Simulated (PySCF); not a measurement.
# Level of theory and proton affinities: 1,2-difluorobenzene

Structure: `Fc1ccccc1F` (C6H4F2). Non-hydrogen atoms are numbered in `[F:1][c:2]1[cH:3][cH:4][cH:5][cH:6][c:7]1[F:8]`. These are map numbers, not IUPAC locants.

All levels share the PBE0-D3(BJ)/def2-SVP structures and the PBE0-D3(BJ)/def2-SVP thermal terms; only the single-point energies (PySCF) change. Values are proton affinities (298 K, kJ/mol).

At ωB97X-D3(BJ)/6-311+G**:
```csv
quantity,value
C4,742
C3,729
C2,693
```

Q: What does ωB97X-D3(BJ)/def2-TZVP give?

A: C4: 751 (change 9); C3: 737 (change 8); C2: 700 (change 7).

---

Level of theory and proton affinities: 3-cyanopyridine

Structure: `N#Cc1cccnc1` (C6H4N2). Atom numbers as in the mapped SMILES `[N:1]#[C:2][c:3]1[cH:4][cH:5][cH:6][n:7][cH:8]1`. These are map numbers, not IUPAC locants.

All levels share the PBE0-D3(BJ)/def2-SVP structures and the PBE0-D3(BJ)/def2-SVP thermal terms; only the single-point energies (PySCF) change. Values are proton affinities (298 K, kJ/mol).

At CAM-B3LYP-D3(BJ)/def2-TZVP:
```csv
quantity,value
N7,876
N1,799
```

**Question.** What does ωB97X-D3(BJ)/def2-TZVP give?

**Answer.** N7: 886 (change 10); N1: 806 (change 7).

---

How the method moves the proton affinities of methyl bromide

Structure: `CBr` (CH3Br). Coordinates in Å; atoms count from 1 in this order:
```
C    -0.1747   -0.0042   -0.0096
Br    1.7539    0.0526    0.0192
H    -0.4898   -0.6542   -0.8336
H    -0.5495    1.0145   -0.1601
H    -0.5242   -0.4037    0.9491
```

All levels share the PBE0-D3(BJ)/def2-SVP structures and the PBE0-D3(BJ)/def2-SVP thermal terms; only the single-point energies (PySCF) change. Values are proton affinities (298 K, kJ/mol).

Measured (NIST Chemistry WebBook): proton affinity (−ΔH) 664 kJ/mol.

| level | Br2 |
| --- | --- |
| r2SCAN-D3(BJ)/ma-def2-SVP (grid 3) | 656 |
| ωB97X-D3(BJ)/def2-TZVP | 670 |

The spread: 14 kJ/mol, from 656 to 670.

Note: atoms from Ga to Kr are treated without relativity; the best site listed is a halogen, a weak base; protonation of a C–C, C–H or other σ bond isn't listed and may be favoured.

Cost: 6 timed runs behind this (inputs of 5 to 12 atoms) needed 11 s to 32 min of wall time each (median 66 s), on one thread of various Arm Neoverse and Intel Xeon processors. The hosts were shared with other jobs, which can slow a run.
